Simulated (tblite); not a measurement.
Species: C6H12GeOSi.
SMILES with atom numbers: `[CH3:1][CH2:2][C:3]1=[CH:4][CH:5]=[CH:6][Ge@@H:7]1[O:8][SiH3:9]` (hydrogens: H10, H11, H12 on C1; H13, H14 on C2; H15 on C4; H16 on C5; H17 on C6; H18 on Ge7; H19, H20, H21 on Si9)

Computed with GFN2-xTB (tblite), gas phase: L-BFGS steps from a force-field or distance-geometry start until the largest atomic force falls under 0.01 eV/Å.

Step 12: E = -726.2584 eV
```
atom  x, y, z in Å  |  force x, y, z in eV/Å
C1     -2.3339    1.4117   -0.3687   -0.006   0.009   0.037
C2     -1.9704    0.6110    0.8891    0.074  -0.187   0.133
C3     -0.9989   -0.4875    0.5937    0.018   0.112  -0.072
C4     -1.1582   -1.8057    0.7402   -0.168  -0.191   0.066
C5     -0.0502   -2.6951    0.3894    0.048  -0.127  -0.088
C6      1.0766   -2.1658   -0.0904    0.094   0.031  -0.014
Ge7     0.7953   -0.2357   -0.2259   -0.143   0.160   0.092
O8      1.9075    0.8066    0.6857   -0.151  -0.207  -0.095
Si9     3.2204    1.5266    0.0616    0.102   0.075  -0.289
H10    -3.3322    1.1452   -0.7051    0.055  -0.045  -0.129
H11    -2.3170    2.4818   -0.1847   -0.037   0.030   0.099
H12    -1.6192    1.2066   -1.1651   -0.059  -0.025  -0.018
H13    -1.4989    1.2647    1.6250    0.100   0.109  -0.031
H14    -2.8715    0.2160    1.3613   -0.063  -0.119  -0.033
H15    -2.0522   -2.2956    1.1088   -0.051   0.242   0.057
H16    -0.1845   -3.7651    0.5177   -0.019   0.137   0.062
H17     1.9379   -2.7481   -0.3600    0.024  -0.076  -0.036
H18     0.8425    0.4118   -1.6066   -0.028  -0.117  -0.058
H19     3.0611    2.9155    0.4895    0.114  -0.048   0.012
H20     4.4049    0.8111    0.5488   -0.107   0.097  -0.007
H21     3.1319    1.4068   -1.4227    0.201   0.139   0.311
```

Step 13: E = -726.2756 eV
```
atom  x, y, z in Å  |  force x, y, z in eV/Å
C1     -2.3346    1.4071   -0.3636   -0.034   0.061  -0.026
C2     -1.9735    0.6087    0.8908    0.078  -0.163   0.183
C3     -1.0056   -0.4886    0.5919    0.096  -0.018  -0.043
C4     -1.1617   -1.8081    0.7437   -0.110  -0.075   0.012
C5     -0.0548   -2.6982    0.3901    0.006  -0.113  -0.052
C6      1.0717   -2.1711   -0.0908    0.129   0.067  -0.032
Ge7     0.7900   -0.2342   -0.2314   -0.095   0.089   0.073
O8      1.9104    0.8145    0.6631   -0.146  -0.207  -0.132
Si9     3.2304    1.5357    0.0498   -0.046   0.002  -0.184
H10    -3.3284    1.1380   -0.7046   -0.012  -0.068  -0.152
H11    -2.3236    2.4753   -0.1818   -0.043   0.117   0.131
H12    -1.6184    1.2100   -1.1574    0.002  -0.058  -0.076
H13    -1.5049    1.2626    1.6276    0.136   0.114  -0.019
H14    -2.8752    0.2193    1.3618   -0.111  -0.170  -0.002
H15    -2.0535   -2.2960    1.1142   -0.099   0.214   0.081
H16    -0.1922   -3.7675    0.5232   -0.004   0.140   0.052
H17     1.9312   -2.7607   -0.3565   -0.002  -0.022  -0.039
H18     0.8404    0.4090   -1.6163   -0.038  -0.132  -0.048
H19     3.0671    2.9075    0.5014    0.096   0.120   0.038
H20     4.3935    0.8187    0.5539    0.068  -0.006   0.052
H21     3.1826    1.4350   -1.4276    0.131   0.109   0.182
```

Step 14: E = -726.2898 eV
```
atom  x, y, z in Å  |  force x, y, z in eV/Å
C1     -2.3357    1.4042   -0.3590   -0.039   0.065  -0.046
C2     -1.9752    0.6046    0.8955    0.036  -0.074   0.136
C3     -1.0102   -0.4914    0.5906    0.107  -0.053   0.008
C4     -1.1656   -1.8109    0.7466   -0.037  -0.019  -0.036
C5     -0.0594   -2.7022    0.3898    0.057   0.025  -0.056
C6      1.0693   -2.1752   -0.0915    0.007   0.055   0.004
Ge7     0.7833   -0.2321   -0.2358   -0.039  -0.020   0.007
O8      1.9110    0.8195    0.6373   -0.077  -0.151  -0.144
Si9     3.2390    1.5441    0.0367   -0.145  -0.047   0.037
H10    -3.3252    1.1299   -0.7070   -0.035  -0.070  -0.141
H11    -2.3311    2.4723   -0.1774   -0.046   0.120   0.141
H12    -1.6177    1.2119   -1.1518    0.032  -0.059  -0.081
H13    -1.5078    1.2627    1.6305    0.133   0.071  -0.021
H14    -2.8809    0.2190    1.3621   -0.089  -0.184   0.020
H15    -2.0570   -2.2943    1.1209   -0.120   0.183   0.090
H16    -0.1999   -3.7680    0.5294    0.009   0.072   0.042
H17     1.9249   -2.7730   -0.3539   -0.003   0.021  -0.047
H18     0.8380    0.4046   -1.6259   -0.058  -0.148  -0.038
H19     3.0734    2.9033    0.5136    0.079   0.198   0.044
H20     4.3856    0.8243    0.5604    0.155  -0.063   0.082
H21     3.2323    1.4634   -1.4298    0.072   0.079  -0.003
```

Q: Estimate the geometry and energy of step 15. (The exact step hangs on the optimiser's Hessian estimate; all steps are aligned on step 14, rigid shifts and turns removed.)

A: E = -726.3018 eV, largest force 0.269 eV/Å
```
atom  x, y, z in Å  |  force x, y, z in eV/Å
C1     -2.3374    1.4022   -0.3555   -0.029   0.039  -0.033
C2     -1.9768    0.5996    0.9015   -0.022   0.035   0.039
C3     -1.0127   -0.4943    0.5895    0.061  -0.082   0.071
C4     -1.1700   -1.8142    0.7487    0.044   0.072  -0.075
C5     -0.0632   -2.7051    0.3891    0.024   0.103  -0.024
C6      1.0663   -2.1784   -0.0921   -0.036   0.041   0.009
Ge7     0.7769   -0.2312   -0.2407   -0.005  -0.122  -0.076
O8      1.9101    0.8219    0.6105   -0.005  -0.078  -0.129
Si9     3.2445    1.5515    0.0254   -0.130  -0.054   0.229
H10    -3.3233    1.1206   -0.7114   -0.012  -0.048  -0.109
H11    -2.3391    2.4712   -0.1704   -0.053   0.061   0.121
H12    -1.6158    1.2130   -1.1475    0.021  -0.034  -0.040
H13    -1.5087    1.2636    1.6331    0.102   0.007  -0.032
H14    -2.8879    0.2159    1.3632   -0.011  -0.168   0.025
H15    -2.0621   -2.2895    1.1290   -0.118   0.145   0.087
H16    -0.2072   -3.7675    0.5360    0.027   0.004   0.029
H17     1.9181   -2.7843   -0.3519   -0.010   0.066  -0.049
H18     0.8344    0.3975   -1.6362   -0.078  -0.161  -0.030
H19     3.0811    2.9031    0.5266    0.058   0.189   0.026
H20     4.3809    0.8285    0.5684    0.153  -0.073   0.077
H21     3.2829    1.4929   -1.4341    0.018   0.056  -0.116
```

The energy changes by -0.0120 eV. The first-order estimate −F·Δx gives -0.0165 eV and the mean of the old and new forces, exact on a quadratic surface, -0.0120 eV. The step makes an angle of 71° with the force vector and moves no atom by more than 0.059 Å.

What follows is the cost of the whole relaxation. Time: 2.0 s. Hardware: Arm Neoverse V1, one thread, on a shared host.
